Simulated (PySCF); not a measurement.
Zn, charge +2, singlet (a state made from the parent by changing its charge); PySCF with B3LYP/cc-pVTZ.

Input for PySCF:
```python
from pyscf import gto, scf, dft

mol = gto.M(
    atom='''
Zn    0.000000    0.000000    0.000000
''',
    basis='cc-pvtz',
    charge=2,
    spin=0,
    verbose=4,
)

mf = dft.RKS(mol)
mf.xc = 'b3lyp'
mf.kernel()
```

The log (banner, timings and long lists left out):

```
PySCF version 2.14.0

[INPUT] verbose = 4
[INPUT] num. atoms = 1
[INPUT] num. electrons = 28
[INPUT] charge = 2
[INPUT] spin (= nelec alpha-beta = 2S) = 0
[INPUT] symmetry False subgroup None
[INPUT] Mole.unit = angstrom
[INPUT] Symbol           X                Y                Z      unit          X                Y                Z       unit  Magmom
[INPUT]  1 Zn     0.000000000000   0.000000000000   0.000000000000 AA    0.000000000000   0.000000000000   0.000000000000 Bohr   0.0

nuclear repulsion = 0
number of shells = 9
number of NR pGTOs = 131
number of NR cGTOs = 68
basis = cc-pvtz
ecp = {}

******** <class 'pyscf.dft.rks.RKS'> ********
method = RKS
initial guess = minao
damping factor = 0
level_shift factor = 0
DIIS = <class 'pyscf.scf.diis.CDIIS'>
diis_start_cycle = 1
diis_space = 8
diis_damp = 0
SCF conv_tol = 1e-09
SCF conv_tol_grad = None
SCF max_cycles = 50
direct_scf = True
direct_scf_tol = 1e-13
XC library pyscf.dft.libxc version 7.1.2
    S. Lehtola, C. Steigemann, M. J. T. Oliveira, and M. A. L. Marques,  SoftwareX 7, 1–5 (2018)
XC functionals = b3lyp
    P. J. Stephens, F. J. Devlin, C. F. Chabalowski, and M. J. Frisch,  J. Phys. Chem. 98, 11623 (1994)
radial grids:
    Treutler-Ahlrichs [JCP 102, 346 (1995); DOI:10.1063/1.469408] (M4) radial grids

becke partition: Becke, JCP 88, 2547 (1988); DOI:10.1063/1.454033
pruning grids: <function nwchem_prune>
grids dens level: 3
symmetrized grids: False
atomic radii adjust function: <function treutler_atomic_radii_adjust>
small_rho_cutoff = 0
Set gradient conv threshold to 3.16228e-05
Initial guess from minao.
tot grids = 20640
init E= -1779.06308681131
  HOMO = -0.387860912947234  LUMO = -0.228120979668045  gap/eV = 4.34674
cycle= 1 E= -1778.39568646059  delta_E= 0.667  |g|= 0.948  |ddm|= 1.64
  HOMO = -1.48057781565857  LUMO = -0.84824881470329  gap/eV = 17.20655
cycle= 2 E= -1778.28987900699  delta_E= 0.106  |g|= 1.83  |ddm|= 0.757
  HOMO = -1.28007276629773  LUMO = -0.81554090519476  gap/eV = 12.64056
cycle= 3 E= -1778.47290935615  delta_E= -0.183  |g|= 0.202  |ddm|= 0.624
  HOMO = -1.23490210469975  LUMO = -0.80189674668865  gap/eV = 11.78268
cycle= 4 E= -1778.47570438421  delta_E= -0.0028  |g|= 0.00118  |ddm|= 0.0496
  HOMO = -1.23400634712289  LUMO = -0.801240525976509  gap/eV = 11.77616
cycle= 5 E= -1778.4757044322  delta_E= -4.8e-08  |g|= 2.86e-05  |ddm|= 0.00214
  HOMO = -1.23399714818227  LUMO = -0.801234509006411  gap/eV = 11.77607
cycle= 6 E= -1778.47570443225  delta_E= -5.14e-11  |g|= 1.37e-06  |ddm|= 3.65e-05
  HOMO = -1.23399670815537  LUMO = -0.80123443784459  gap/eV = 11.77606
Extra cycle  E= -1778.47570443225  delta_E= 2.27e-12  |g|= 2.41e-06  |ddm|= 7.51e-07
converged SCF energy = -1778.47570443225
```
